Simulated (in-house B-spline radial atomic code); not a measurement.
## Ionising No VII (No6+) with different functionals

Computed with a B-spline radial code for spherical atoms: four-component Dirac-Coulomb Hamiltonian, Fermi nucleus of rms radius 5.89892 fm, spin-restricted, spherical fractional occupations for the functionals. The ionisation energy is the difference of two self-consistent energies, [Rn] 5f10 → [Rn] 5f9, without Breit or QED terms; ε is the level of the shell that loses the electron (mean over j). The electron is taken from both j subshells in proportion to 2j + 1, so the result is a j average, not the step between ground levels.

Hybrids are left out here: with spherical fractional occupations of an open shell their exact exchange keeps a self-interaction that integer-occupation calculations don't have.

```
           method  rung  ΔSCF (eV)  -ε(5f) (eV)
         LDA VWN5   LDA     102.10        91.86
 relativistic LDA   LDA     102.35        92.11
         LDA PW92   LDA          ?            ?
LDA exchange-only   LDA     100.07        89.87
              PBE   GGA     101.84        91.60
           PBEsol   GGA     101.87        91.63
             BLYP   GGA     101.52        91.29
             RPBE   GGA          ?            ?
             PW91   GGA     101.92        91.68
             BP86   GGA     101.92        91.68
             AM05   GGA     101.91        91.67
             OLYP   GGA     102.51        92.23
```

Problem. What does LDA PW92 give?

Solution. ΔSCF 102.09 eV, and -ε(5f) = 91.85 eV.

Problem. What does RPBE give?

Solution. ΔSCF 101.80 eV, and -ε(5f) = 91.55 eV.

Problem. How do they compare with the NIST value?

Solution. NIST lists 97 eV ± 2 (tabulated theory, ground level to ground level). Errors run from +3.07 to +5.51 eV. The correlated functionals all miss on the same side by more than they spread, so the cause is common to them (Breit-QED terms, spin polarisation, the choice among j levels, multiplet and fine-structure energies, or a listed next ion that isn't the cheapest removal here) and closeness doesn't rank the functionals.

Timing: 12 timed runs behind this took 2 to 2.3 s of wall time each (median 2.1 s), on one thread (processor not recorded).
